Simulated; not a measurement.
Q: A nucleus of charge 88.8 with 88 electrons, 88 electrons, occupied as [Rn] 7s2. Calculated with a radial shooting solver on a logarithmic mesh with Libxc functionals: scalar-relativistic Kohn-Sham, r2SCAN, spin-polarised, spherical densities, finite nucleus; meta-GGA in the generalised Kohn-Sham scheme; Fermi nuclear charge, rms radius 5.7211 fm. Some entries of the table are withheld. Estimate them.

orbital,occ.,eigenvalue (eV),<r> (bohr)
1s,2,-106539.0,0.01438
2s,2,-19690.60,0.06040
2p,6,(1),0.05578
3s,2,(2),0.1557
3p,6,-4040.911,0.1592
3d,10,-3229.400,0.1447
4s,2,-1232.978,0.3389
4p,6,-943.1392,0.3633
4d,10,-634.9911,0.3785
4f,14,-303.7316,0.3806
5s,2,-268.3803,0.7196
5p,6,-181.2432,0.8095
5d,10,-85.1934,(3)
6s,2,(4),1.620
6p,6,-25.4894,1.983
7s,2,-7.9674,(5)

A: 
(1) 2p eigenvalue (eV): -16553.09
(2) 3s eigenvalue (eV): -4923.557
(3) 5d <r> (bohr): 0.9677
(4) 6s eigenvalue (eV): -46.0349
(5) 7s <r> (bohr): 4.111

Run time: the calculation behind this took 0.27 s of wall time on one thread (processor not recorded).
